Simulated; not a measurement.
A set of 12 reactions (redistribution), with CCSD(T)/CBS values in kJ/mol:

| reaction | ΔE |
| --- | --- |
| `C[S][Sn][NH2]` + `NB(O)O[SiH3]` → `C[S][Sn][O][SiH3]` + `NB(N)O` | -7.7 |
| `CO[Si](C)(O)Cl` + `[CH3][Sn][F]` → `C[Si](C)(O)Cl` + `C[O][Sn][F]` | -2.2 |
| `C[N](C)[Hf]([F])([F])[F]` + `[Cl][K]` → `[F][Hf]([F])([F])[Cl]` + `C[N](C)[K]` | 153.3 |
| `C=N[SiH](N)Cl` + `[OH][Y]([OH])[F]` → `C=N[SiH](N)O` + `[OH][Y]([F])[Cl]` | -59.9 |
| `F[Si](F)(F)[SiH3]` + `[CH3][Zn][S][SiH3]` → `[CH3][Zn][S][Si](F)(F)F` + `[SiH3][SiH3]` | -26.5 |
| `OC[SiH2][SiH3]` + `O[SiH2][CH2][GaH2]` → `[SiH3][SiH2][CH2][GaH2]` + `OC[SiH2]O` | 24.7 |
| `[F][In]([F])[Cl]` + `[Li-]1[O]C=CC=[O+]1` → `[F][In-]1([Cl])[O]C=CC=[O+]1` + `[Li][F]` | -17.1 |
| `[CH3][In]([NH2])[O][SiH3]` + `C[N](C)[In]([F])[SH]` → `C[N](C)[In]([CH3])[O][SiH3]` + `[NH2][In]([F])[SH]` | 0.9 |
| `[OH][Au]` + `FC[SiH](S)Cl` → `[SH][Au]` + `O[SiH](Cl)CF` | -199.0 |
| `[OH][Zr]([F])([F])[F]` + `[SiH]S` → `[F][Zr]([F])([F])[SH]` + `O[SiH]` | 38.1 |
| `[NH2][SbH2]` + `C=[C](S)[AlH][OH]` → `[NH2][SbH][SH]` + `C=[CH][AlH][OH]` | -92.2 |
| `[F][AlH][SH]` + `C=C[O][GaH2]` → `C=C[O][AlH][F]` + `[SH][GaH2]` | -50.1 |

Isolated molecules relaxed with PBE0-D4/def2-TZVP; ΔE leaves out vibrations. CCSD(T)/CBS is the MP2 limit (def2-TZVPP, def2-QZVPP) plus CCSD(T) − MP2 in def2-TZVPP, frozen cores. This one scheme is used for every species. Functionals use def2-TZVPP. B3LYP here is the variant with VWN-RPA as its local correlation; programs differ in this. Elements past krypton have def2 core potentials. For Au, Ga, Hf, In, K, Li, Sb, Sn, Y, Zr outer-core shells are correlated without core-valence functions, which leaves a few kJ/mol of doubt a bond. Scalar relativity is left out up to krypton. One conformer a species, not always the lowest. Close contacts that the SMILES don't draw, and that count in the energies: Ga···O 2.24 Å in `O[SiH2][CH2][GaH2]`.

(1) Give the mean, mean absolute and largest difference (level minus CCSD(T)/CBS, kJ/mol) for: PBE0-D4, B3LYP-D4, ωB97X-V, ωB97M-V, PBE, HF/def2-TZVPP, CCSD/def2-TZVPP, CCSD(T)/def2-TZVPP, HF/def2-QZVPP, MP2/def2-QZVPP, SCS-MP2/def2-QZVPP, HF/CBS(def2), MP2/CBS(def2), CCSD/CBS(def2). (Best estimate.)

The largest T1 diagnostic in the set is 0.030, for `[OH][Au]` (customary mark 0.02).

CCSD(T)/CBS is a level of theory with its own doubt, and the functionals carry their triple-zeta basis error, so these figures describe this set and don't rank the functionals.

## Answers

(1) The program gave:
```tsv
level	mean	mean absolute	largest
PBE0-D4	2.8	4.4	20.4
B3LYP-D4	1.7	4.2	19.7
ωB97X-V	3.0	3.4	15.4
ωB97M-V	2.2	3.3	15.5
PBE	3.8	9.6	33.7
HF/def2-TZVPP	-0.4	11.1	-25.0
CCSD/def2-TZVPP	1.6	4.1	8.8
CCSD(T)/def2-TZVPP	1.8	3.4	8.6
HF/def2-QZVPP	-0.9	11.4	-25.2
MP2/def2-QZVPP	-0.2	1.7	-8.1
SCS-MP2/def2-QZVPP	0.5	1.8	6.2
HF/CBS(def2)	-1.0	11.4	-25.2
MP2/CBS(def2)	-0.8	2.7	-8.8
CCSD/CBS(def2)	-0.1	2.1	4.9
```

Wall-clock times of runs on species here (2 to 19 atoms): PBE0-D4/def2-TZVPP single point (48 runs), 0.3 to 12 s each on 2 to 4 threads, plus one NVIDIA H100 GPU for 8 of the runs; B97M-V/def2-TZVPP single point (40 runs), 1.1 to 24 s each on 2 to 4 threads, plus one NVIDIA H100 GPU for 6 of the runs; wB97M-V/def2-TZVPP single point (48 runs), 0.92 to 38 s each on 2 to 4 threads, plus one NVIDIA H100 GPU for 8 of the runs; CCSD(T)/def2-QZVPP single point (10 runs), 1.7 s to 4.3 min each on 2 to 4 threads, plus one NVIDIA H100 GPU for 5 of the runs; PBE0-D4/def2-TZVP relaxation (48 runs), 2 to 96 s each on 2 to 4 threads, plus one NVIDIA H100 GPU for 9 of the runs; PBE0-D4/def2-TZVP vibrational analysis (38 runs), 3.4 s to 6.6 min each on 2 to 4 threads, plus one NVIDIA H100 GPU for 5 of the runs. They ran on various AMD EPYC, Arm Neoverse and Intel Xeon processors (where recorded). Some hosts and some GPUs were shared, and the program was a development build.
